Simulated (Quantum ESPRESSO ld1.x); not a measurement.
The numbers below are computed, except where a source is named.
V I, configuration [Ar] 3d2.5 4s2 4p0.5 (fractional occupations, a model configuration). Level of theory: Dirac Kohn-Sham, PBE, spin-unpolarised, spherical densities, point nucleus; open shells fill j = l - 1/2 first (ld1.x of Quantum ESPRESSO 7.5).

Normalised radial functions P(r) = r R(r) (large component), r in bohr:

r          3d3/2
0.003334  0.0000
0.00382   0.0000
0.004412  0.0000
0.005054  0.0000
0.005837  0.0000
0.006688  0.0000
0.007723  0.0000
0.008849  0.0001
0.01022   0.0001
0.01171   0.0001
0.01352   0.0002
0.01549   0.0003
0.01789   0.0004
0.0205    0.0006
0.02367   0.0010
0.02712   0.0014
0.03132   0.0021
0.03588   0.0030
0.04144   0.0045
0.04786   0.0066
0.05483   0.0094
0.06332   0.0136
0.07255   0.0192
0.08379   0.0273
0.09599   0.0379
0.1109    0.0530
0.127     0.0720
0.1467    0.0982
0.1681    0.1300
0.1941    0.1722
0.2224    0.2210
0.2568    0.2826
0.2942    0.3497
0.3398    0.4290
0.3893    0.5090
0.4496    0.5952
0.515     0.6735
0.5948    0.7475
0.6815    0.8022
0.787     0.8374
0.9089    0.8447
1.041     0.8249
1.203     0.7776
1.378     0.7124
1.591     0.6280
1.823     0.5403
2.105     0.4457
2.412     0.3602
2.786     0.2769
3.192     0.2072
3.686     0.1445
4.223     0.0971
4.877     0.0594
5.587     0.0347
6.453     0.0180
7.393     0.0089
8.538     0.0037
9.782     0.0014
11.3      0.0005
12.94     0.0001
14.95     0.0000

3d3/2: eigenvalue -7.779 eV, 0 radial nodes, <r> = 1.35 bohr, 90 % of the charge inside 2.34 bohr.

Run time: the run behind this took 0.81 s of wall time on one thread of Intel Xeon at 2.6 GHz. The host was shared with other jobs.
